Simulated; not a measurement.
Series: Si29H36 with surface Si-H replaced by Si-CH3. Isolated molecules, 0 K electronic values unless said otherwise. Each species was relaxed from one start; no search for lower structures was made at this level. All members: neutral, multiplicity 1. Level: PBE-D3(BJ)/def2-SVP.  The ionisation energy is E(N − 1 electrons) − E(N electrons) at the parent's geometry.

```csv
species,k (number of CH3 groups),vertical ionisation energy (Delta-SCF) (eV)
Si29H36 nanodot,0,7.55
"Si29H35(CH3)1 nanodot, groups spread as far apart as possible",1,7.49
"Si29H34(CH3)2 nanodot, groups spread as far apart as possible",2,7.44
"Si29H32(CH3)4 nanodot, groups spread as far apart as possible",4,7.33
"Si29H30(CH3)6 nanodot, groups spread as far apart as possible",6,withheld
```

Question: Fit vertical ionisation energy (Delta-SCF) = a + b·x to the 4 complete rows by least squares, with x = k, the number of CH3 groups. Give a, b and the rms residual, and predict the withheld value.

Answer: Means of the 4 rows: x̄ = 1.75, ȳ = 7.4525 eV. Σ(x − x̄)² = 8.75 and Σ(x − x̄)(y − ȳ) = -0.4775, so b = -0.055 and a = ȳ − b·x̄ = 7.549 eV. The rms residual is 0.002 eV. At x = 6 the line gives 7.22 eV, outside the range of the fitted rows. The run for Si29H30(CH3)6 nanodot, groups spread as far apart as possible gave 7.24 eV, so the line is off by 0.02 eV, more than twice the rms residual.

Codes: unnamed code.
